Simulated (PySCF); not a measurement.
Static response to an electric field

Compound: C5H6O2SSi.
Geometry (GFN2-xTB, Å), atoms numbered from 1 in this order:
```xyz
15
C5H6O2SSi angstrom
C      2.5222   -0.7032    0.8737
C      1.7502   -0.4210   -0.1618
Si     0.1965   -1.3711   -0.6270
S     -1.2601   -0.0589   -1.6414
C     -1.7554    1.0573   -0.3266
C     -2.5191    2.0522   -0.7144
O     -3.1851    2.9084   -1.1068
C     -1.3083    0.8039    1.0068
O     -0.5776   -0.1179    1.3092
H      2.2878   -1.5092    1.5480
H      3.4153   -0.1409    1.1012
H      2.0338    0.4037   -0.8080
H      0.5268   -2.0822   -1.8776
H     -0.4619   -2.3250    0.2482
H     -1.6695    1.5120    1.7663
```

Level: wB97X-D/def2-SVPD (PySCF), static field, nuclei fixed, core orbitals frozen in the response. The polarisability tensor in these axes (au):

```
x   123.01 -32.62  19.62
y   -32.62 117.07  -6.25
z    19.62  -6.25 106.03
```

**Question.** What are the eigenvalues, a third of the trace, and Δα (Δα² = ½Σ(αi − αj)² over the three pairs)?

**Answer.** Principal values 83.14, 103.51 and 159.47 au; mean 115.37 au = 17.10 Å³ = 19.02 × 10⁻⁴⁰ C²·m²/J; Δα = 68.46 au (59 % of the mean).

**Question.** What is the dipole moment, and where does it point?

**Answer.** (-0.31, 1.72, 1.56) D, 2.34 D in size, pointing from the negative to the positive side. Measured along this direction, the outermost atoms are H13 at the negative end and H15 at the positive end.

**Question.** Refractivity n − 1 of an ideal gas of it at 350 K and 1 atm, from the electronic α?

**Answer.** N = p/kT = 2.0968 × 10¹⁹ cm⁻³, so n − 1 = 2π × N × 17.10 × 10⁻²⁴ cm³ = 2252 × 10⁻⁶ at long wavelengths.

**Question.** In a dilute gas of rigid molecules at 250 K, how does the orientational term μ²/3kT compare with the electronic polarisability?

**Answer.** In Gaussian units μ²/3kT = 53.03 Å³ against 17.10 Å³, a ratio of 3.10; the Debye molar polarisation (4π/3)N_A(α + μ²/3kT) is 176.9 cm³/mol, leaving out the vibrational part.

**Question.** Find the Langevin capture rate constant for H3O+ (19.018 u) meeting this molecule (157.986 u), k = 2.342 × 10⁻⁹ cm³/s × √(α in Å³ / reduced mass in u).

**Answer.** The reduced mass is 16.97 u, so k = 2.35 × 10⁻⁹ cm³/s. The formula leaves out the permanent dipole, which adds to the capture rate.

**Question.** What are the principal values of the traceless quadrupole moment, Θ = ½Σq(3rr − r²1), about the centre of nuclear charge?

**Answer.** -4.82, 0.40, 4.42 D·Å. The values depend on the origin, since the dipole doesn't vanish. The electronic extent ⟨r²⟩ about the same centre is 1801 bohr², a root-mean-square distance of 2.48 Å for the 82 electrons.

One conformer (not necessarily the lowest) at the GFN2-xTB geometry, without solvent, vibrations or thermal averaging.

The run behind these numbers computed excited states as well. Time: 75 s wall; peak memory 1.1 GiB. Hardware: one thread of an Arm Neoverse V1, shared host with 64 logical CPUs at a one-minute load of 29.
